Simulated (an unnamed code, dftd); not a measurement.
System: SiCl, charge 0, doublet. SiCl (SMILES Cl[Si], doublet).
B3LYP-D3(BJ)/def2-TZVP minimum from the unnamed code:
```xyz
2

Si     0.0000     0.0000    -1.1428
Cl     0.0000     0.0000     0.9411
```
Charge 0, spin multiplicity 2.

Wanted: enthalpy of formation at 298 K (by atomisation, with harmonic B3LYP-D3(BJ) thermal terms and the atoms' measured values of the G2/97 table; no spin-orbit terms), in kJ/mol. UHF or UKS for unpaired electrons; spin-orbit terms are left out. Correlated methods leave the cores frozen. Rows without X2C or -DK are non-relativistic. CBS(X,Y): correlation extrapolated as X^-3, Hartree-Fock from the larger set (Q,5: extrapolated as (X+1)exp(-9√X)). A bracket is a step between two methods taken in the basis named. The functionals are non-relativistic, so their misses hold any scalar relativity. Double hybrids freeze cores in their MP2 part. 'core' is core correlation in cc-pwCVTZ (1s frozen past Ne), 'X2C' scalar relativity in cc-pVTZ-DK, both at CCSD(T).

```
level                                                                                                                          program  enthalpy of formation at 298 K (kJ/mol)  difference against the last row
----------------------------------------------------------------------------------------------------------------------  --------------  ---------------------------------------  -------------------------------
HF/CBS(cc-pV(Q+d)Z,cc-pV(5+d)Z)                                                                                                unnamed                                    272.0                            132.7
B2PLYP-D4/def2-TZVPD                                                                                                   unnamed + dftd4                                    147.1                              7.8
MP2/cc-pV(5+d)Z                                                                                                                unnamed                                    130.9                             -8.4
CCSD(T)/cc-pV(D+d)Z                                                                                                            unnamed                                    202.7                             63.4
CCSD(T)/cc-pV(Q+d)Z                                                                                                            unnamed                                    151.3                             12.0
CCSD(T)/cc-pV(5+d)Z                                                                                                            unnamed                                    145.7                              6.4
CCSD(T)/CBS(cc-pV(Q+d)Z,cc-pV(5+d)Z)                                                                                           unnamed                                    140.1                              0.8
CCSDT(Q)/cc-pV(D+d)Z                                                                                                           unnamed                                    201.3                             62.0
CCSDT(Q)/cc-pV(T+d)Z                                                                                                           unnamed                                    165.8                             26.5
CCSDT(Q)/cc-pV(Q+d)Z                                                                                                           unnamed                                    150.9                             11.6
CCSDTQ/cc-pV(D+d)Z                                                                                                             unnamed                                    201.5                             62.2
CCSD(T)/CBS(cc-pV(Q+d)Z,cc-pV(5+d)Z) + [CCSDT(Q) - CCSD(T)]/cc-pV(Q+d)Z + [CCSDTQ - CCSDT(Q)]/cc-pV(D+d)Z + core + X2C         unnamed                                    139.3                              0.0
```
